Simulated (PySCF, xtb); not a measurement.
Al(Me)(OH)2(OH2) (CH7AlO3), SMILES O.[CH3][Al]([OH])[OH] (of its parts, which are bonded in the computed structure), neutral, multiplicity 1.

GFN2-xTB (xtb 6.7.1) at its own geometry gives an orbital gap of 6.84 eV and a dipole moment of 3.23 D.

Geometry optimised at PBE0-D3(BJ)/def2-SVP. The values are those of a single conformer.

Question: What does HF/def2-TZVP (PySCF) give? (An estimate is asked for; the answer gives what the named calculation found.)

Answer: gap 13.93 eV (levels -11.00 and 2.93 eV), dipole 0.72 D.
